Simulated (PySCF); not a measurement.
**Löwdin shares of the frontier orbitals**

Species: Hf(C5H4CCH)Cl3, C₇H₅Cl₃Hf (singlet state).
Structure used (PBE0-D3(BJ)/def2-SVP), in Å, numbered top down from 1:
```xyz
16
C7H5Cl3Hf angstrom
Hf    -0.1472    0.4765   -1.4643
C      0.2332   -0.5661    0.7771
C      0.8635   -1.8402    0.7897
C      1.3970   -2.9289    0.7954
C     -1.1700   -0.3219    0.6717
C     -1.3677    1.0748    0.6374
C     -0.0988    1.7056    0.7176
C      0.8888    0.7012    0.8044
H      1.8708   -3.8935    0.7961
H     -1.9370   -1.0922    0.6160
H     -2.3269    1.5824    0.5420
H      0.0814    2.7799    0.6932
H      1.9657    0.8479    0.8676
Cl     2.0729    0.4831   -2.2456
Cl    -1.1699    2.3371   -2.4731
Cl    -1.1902   -1.3796   -2.4588
```

Theory: TDDFT B3LYP/def2-SVPD, vertical, gas phase, core orbitals frozen in the response, def2 core potentials past Kr (PySCF). Spin–orbit coupling is left out.

Frontier orbitals with the atoms that hold most of them (Löwdin shares over 4%, at most four atoms; ? is withheld):

```
orbital  ε (eV)                                atoms
 HOMO-3   -8.74         Cl16 38%, Cl15 31%, Cl14 28%
 HOMO-2   -8.39                C4 41%, C3 40%, C2 5%
 HOMO-1   -7.90   C5 18%, C8 17%, Cl14 15%, Cl16 14%
   HOMO   -7.30                                    ?
   LUMO       ?                                    ?
 LUMO+1   -2.10    Hf1 52%, Cl15 12%, C7 7%, Cl14 7%
 LUMO+2   -1.65  Hf1 66%, Cl14 10%, Cl16 9%, Cl15 6%
```

Give the leading atoms of the HOMO.

C4 (bonded to C and H) 22%; C3 (bonded to 2 C) 17%; C2 (bonded to 3 C and Hf) 13%; C6 (bonded to 2 C, Hf and H) 10%.

Which atoms hold the LUMO, and with what shares?

Hf1 (bonded to 5 C and 3 Cl) 41%; C2 (bonded to 3 C and Hf) 9%; C4 (bonded to C and H) 8%; Cl16 (bonded to Hf) 8%. By element: hafnium 41%, carbon 17% or more, chlorine 8% or more.

What is the LUMO energy, and the HOMO–LUMO gap?

ε(LUMO) = -2.28 eV; the gap is 5.02 eV (0.1846 hartree).

How does S1 compare with the orbital gap of 5.02 eV?

S1 is at 4.32 eV (f = 0.0082), 0.70 eV below the gap, made of HOMO→LUMO+1 (88%). Its leading pair isn't HOMO and LUMO; the energies of that pair differ by 5.20 eV. Without the coupling terms of the response equations the lowest excitation would equal the gap.

Give energy, strength and leading configuration of S1, S2, S5, S6 and S8, and follow the Löwdin shares of the leading atoms from the occupied to the empty orbital.

- S1 (4.32 eV, f 0.0082), HOMO→LUMO+1 (88%): C4 22% → at most 7%, C3 17% → at most 7%, Hf1 at most 10% → 52%, Cl15 at most 10% → 12%; the Löwdin share of hafnium is at most 10% in HOMO and 52% in LUMO+1 (ligand-to-metal charge transfer by this measure)
- S2 (4.36 eV, f 0.109), HOMO→LUMO (86%): C4 22% → 8%, C3 17% → at most 8%, Hf1 at most 10% → 41%, C2 13% → 9%; the Löwdin share of hafnium is at most 10% in HOMO and 41% in LUMO
- S5 (4.88 eV, f 0.044), HOMO-1→LUMO+1 (89%): C5 18% → at most 7%, C8 17% → at most 7%, Hf1 at most 14% → 52%, Cl15 at most 14% → 12%; the Löwdin share of hafnium is at most 14% in HOMO-1 and 52% in LUMO+1 (ligand-to-metal charge transfer by this measure)
- S6 (5.04 eV, f 0.0008), HOMO-2→LUMO (95%): C4 41% → 8%, C3 40% → at most 8%, Hf1 at most 4% → 41%, C2 5% → 9%; the Löwdin share of hafnium is at most 4% in HOMO-2 and 41% in LUMO
- S8 (5.55 eV, f 0.0014), HOMO-2→LUMO+1 (92%): C4 41% → at most 7%, C3 40% → at most 7%, Hf1 at most 4% → 52%, Cl15 at most 4% → 12%; the Löwdin share of hafnium is at most 4% in HOMO-2 and 52% in LUMO+1 (ligand-to-metal charge transfer by this measure)

Orbitals of the list HOMO-3 to LUMO+2 that lie within 0.01 eV of each other are written together with a slash and their weights summed (≥ marks a lower bound); for degenerate orbitals outside that list single weights are arbitrary.

The run took 18 min (with the writing of density and orbital grids) on AMD EPYC, one thread, shared host with 64 logical CPUs at a one-minute load of 57, and the process peaked at 1.6 GiB of memory.
